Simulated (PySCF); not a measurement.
One of the candidates below gave these computed data.

All candidates are C2H7NSi.

| technique | computed result |
| --- | --- |
| XPS | Si2p3/2 106.6, C1s 291.1, C1s 291.4, N1s 404.7, Si1s 1846.3 eV [ΔSCF SCAN, pcX-2 on the ionised atom, pcseg-1 elsewhere, spin-free X2C, 2p3/2 from a spin–orbit splitting computed afterwards within the 2p shell] |
| Rotational structure | rotational constants A, B, C: 31.296, 2.441, 2.358 GHz [GFN2-xTB] |
| NMR, other nuclei | isotropic shieldings of nuclei other than C and H, by class: -185 (1 N), 425 (1 Si) ppm [GIAO PBE0/pcSseg-1] |
| UV, strongest line | among the 8 lowest singlet transitions: S8 at 7.41 eV (167 nm, f = 0.388) [TDDFT PBE0/def2-SVPD] |
| Triplet | lowest triplet excitation (Tamm–Dancoff): 3.51 eV [TDA PBE0/def2-SVPD] |
| 13C NMR | chemical shifts (computed TMS as zero) by class: 174.5 (1 C), 58.2 (1 C) ppm [GIAO PBE0/pcSseg-1] |

The electronic properties come from PySCF, for the isolated species, density fitting. Levels stand in brackets. Isolated species at its GFN2-xTB geometry, gas phase. NMR values are class means; diastereotopic atoms form classes of their own.

Problem. Which candidate is it?
A. `C/C=N\[SiH3]`
B. `C=C[SiH2]N`
C. `C/N=C/[SiH3]`

Solution. C. It is `C/N=C/[SiH3]`. Numbering: `[CH3:1]/[N:2]=[CH:3]/[SiH3:4]`. Its formula, C2H7NSi, gives 1 degree of unsaturation: 0 rings and 1 π bond in the structure found. 2 carbons fall into 2 classes; from least to most shielded: C=N carbon [C3] (174.5 ppm), N-methyl carbon [C1] (58.2 ppm). The other shieldings belong to: -185 ppm, C=N nitrogen [N2]; 425 ppm, SiH3 silicon [Si4]. The core levels belong to: Si2p3/2 106.6 eV, SiH3 silicon [Si4]; C1s 291.1 eV, C=N carbon [C3]; C1s 291.4 eV, N-methyl carbon [C1]; N1s 404.7 eV, C=N nitrogen [N2]; Si1s 1846.3 eV, SiH3 silicon [Si4]. The optimised geometry has point group Cs and is an asymmetric top.

The others, at the same levels:
- `C=C[SiH2]N` fails: its computed 13C shifts are 144.3 (1 C), 143.8 (1 C) ppm, rotational constant A is 15.796 GHz (against 31.296 GHz) and smallest rotational constant is 2.836 GHz (against 2.358 GHz).
- `C/C=N\[SiH3]` fails: its computed 13C shifts are 178.3 (1 C), 29.0 (1 C) ppm, core binding energies are Si2p3/2 106.7, C1s 291.0, C1s 292.0, N1s 403.9, Si1s 1846.5 eV and rotational constant A is 15.445 GHz (against 31.296 GHz).

Each candidate is one conformer, not necessarily the lowest. Dipoles, sizes and rotational constants follow the conformer. The torsions of the flexible species, by atom-mapped SMILES:
- `[CH2:1]=[CH:2][SiH2:3][NH2:4]`: C1–C2–Si3–N4 143°, H–N4–Si3–C2 174°, H–N4–Si3–C2 -49°

Cost: 8 timed runs behind this (inputs of 11 atoms) took 7.3 to 28 s of wall time each (median 15 s), on one thread of Arm Neoverse V1 or Intel Xeon Platinum 8259CL (where recorded). Among them: PBE0/pcSseg-1 NMR shielding (3 runs), 7.3 to 17 s each; TDDFT PBE0/def2-SVPD, 9.3 s. The times give a sense of scale, and aren't a controlled comparison. Some hosts were shared, so the times are rough.
